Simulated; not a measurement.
Calculated with an electronic-structure code (gas phase, PBE0-D4/def2-TZVP geometries, no zero-point term in ΔE). CBS: MP2 limit from def2 TZ/QZ plus the TZ coupled-cluster correction, frozen cores. DFT in def2-TZVPP. Each species was taken in one conformer, which may not be the lowest.

Reaction (formal exchange of groups at a C–Si bond): `CO[SiH](Cl)C#N` + `c1ccncc1` → `N#Cc1ccccn1` + `CO[SiH2]Cl`

CCSD(T)/CBS gives +53.3 kJ/mol.

Q: Another level gave +42.5 kJ/mol. Which?
A. CAM-B3LYP-D4/def2-TZVPP
B. LDA (SPW92)/def2-TZVPP
C. ωB97M-V/def2-TZVPP
D. PBE0/def2-TZVPP

A: D. PBE0 42.5, CAM-B3LYP-D4 47.5, LDA (SPW92) 33.3, ωB97M-V 52.3 kJ/mol.

Largest T1 diagnostic among the species: 0.012.

At CCSD(T), def2-SVP lies −14.5 kJ/mol from the extrapolated value and def2-TZVPP −2.1 kJ/mol. From BLYP to BHLYP (50 % exact exchange), in def2-TZVPP and without D4, ΔE moves by +4.9 kJ/mol.

CCSD(T)/CBS has its own doubt, a few kJ/mol and more with outer-core shells, so smaller differences from it don't rank the levels.

Wall times of runs on species here: PBE0-D4/def2-TZVP vibrational analysis (4 runs), 2 to 4.3 min each. They ran on 2 to 4 threads of various AMD EPYC and Arm Neoverse processors (where recorded), plus one NVIDIA H100 GPU for one of the runs. Some shared hosts and GPUs; development build.
